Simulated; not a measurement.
`FCN[SiH2]Cl` + CH₄ → `C[SiH2]NCF` + HCl  (formal exchange of groups at the Si–Cl bond)

Computed with an electronic-structure code on PBE0-D4/def2-TZVP structures; ΔE is electronic, products minus reactants. CBS: MP2 limit from def2 TZ/QZ plus the TZ coupled-cluster correction, frozen cores. This one scheme is used for every species. Functionals use def2-TZVPP. One conformer a species, not always the lowest.

| level | ΔE (kJ/mol) |
| --- | --- |
| ωB97X-V | 109.4 |
| B2PLYP | 112.9 |
| r2SCAN | 112.4 |
| CCSD/CBS(def2) | 110.1 |

(1) What does CCSD(T)/CBS give? (Best estimate.)

Largest T1 diagnostic among the species: 0.011.

Answers

(1) Computed: +109.3 kJ/mol. The listed levels differ from it by 0.1, 3.6, 3.1, 0.8 kJ/mol.

In def2-TZVPP, CCSD(T) changes the Hartree–Fock value by −15.6 kJ/mol (the triples alone add −0.8 kJ/mol) and MP2 changes it by −10.5 kJ/mol.

CCSD(T)/CBS has its own doubt, a few kJ/mol and more with outer-core shells, so smaller differences from it don't rank the levels.

Wall times of runs on species here (2 to 13 atoms): PBE0-D4/def2-TZVPP single point (4 runs), 0.2 to 3.6 s each; CCSD(T)/def2-TZVPP single point (4 runs), 0.25 s to 4.9 min each. They ran on 2 to 4 threads of Arm Neoverse V1 (where recorded). Some hosts were shared, so the times are rough. The program was a development build.
